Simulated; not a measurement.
Reaction (redistribution): `C[SiH2][AlH][GaH2]` + `[AlH2][SiH2]P` → `C[SiH2][AlH][AlH2]` + `P[SiH2][GaH2]`

Computed with an electronic-structure code on PBE0-D4/def2-TZVP structures; ΔE is electronic, products minus reactants. CCSD(T)/CBS is the MP2 limit (def2-TZVPP, def2-QZVPP) plus CCSD(T) − MP2 in def2-TZVPP, frozen cores. DFT in def2-TZVPP. For Ga outer-core shells are correlated without core-valence functions, which leaves a few kJ/mol of doubt a bond. Scalar relativity is left out up to krypton. Each species was taken in one conformer, which may not be the lowest.

```
             level  ΔE (kJ/mol)
           ωB97M-V         11.5
              PBE0          8.4
           r2SCANh          9.9
SCS-MP2/def2-QZVPP          8.2
```

(1) What does CCSD(T)/CBS give? (An estimate is asked.)

Largest T1 diagnostic among the species: 0.014.

Answers

(1) The program gave: +8.6 kJ/mol. The listed levels differ from it by 2.9, -0.2, 1.3, -0.4 kJ/mol.

Leaving LDA and LC-ωPBE aside and taking each functional with its dispersion term where it has one, the values, not all of them listed here, spread over 4.1 kJ/mol, from ωB97X-V to ωB97M-V.

CCSD(T)/CBS has its own doubt, a few kJ/mol and more with outer-core shells, so smaller differences from it don't rank the levels.

Wall-clock times of runs on species here (9 to 12 atoms): LC-wPBE/def2-TZVPP single point (4 runs), 1.8 to 3.4 s each; PBE0-D4/def2-TZVP vibrational analysis (4 runs), 72 s to 2.7 min each. They ran on 2 to 4 threads of various AMD EPYC, Arm Neoverse and Intel Xeon processors. The hosts were shared, so the times are rough. The program was a development build.
